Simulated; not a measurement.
Removal energies from the polonium ion Po4+, [Hg], by Delta-SCF beside the eigenvalue of the level emptied. Method: Dirac Kohn-Sham, PBE, spin-unpolarised, spherical densities, finite nucleus; Fermi nuclear charge, rms radius of each element as measured or else 0.836 A^(1/3) + 0.57 fm; computed with a radial shooting solver on a logarithmic mesh with Libxc functionals. Sub-shells are occupied by j as written (lower j first in brackets).

[
 {"removed from": "6s1/2", "final configuration": "[Xe] 4f14 5d10 6s1", "Delta-SCF (eV)": "59.612", "-eigenvalue (eV)": "53.785"},
 {"removed from": "5d5/2", "final configuration": "[Xe] 4f14 5d(3/2: 4, 5/2: 5) 6s2", "Delta-SCF (eV)": "80.593", "-eigenvalue (eV)": "72.013"},
 {"removed from": "5d3/2", "final configuration": "[Xe] 4f14 5d(3/2: 3, 5/2: 6) 6s2", "Delta-SCF (eV)": "84.298", "-eigenvalue (eV)": "75.538"},
 {"removed from": "5p3/2", "final configuration": "[Kr] 4d10 4f14 5s2 5p(1/2: 2, 3/2: 3) 5d10 6s2", "Delta-SCF (eV)": "149.45", "-eigenvalue (eV)": "139.59"}
]

Timing: 5 timed runs behind this took 0.22 to 0.24 s of wall time each (median 0.22 s), on one thread (processor not recorded).
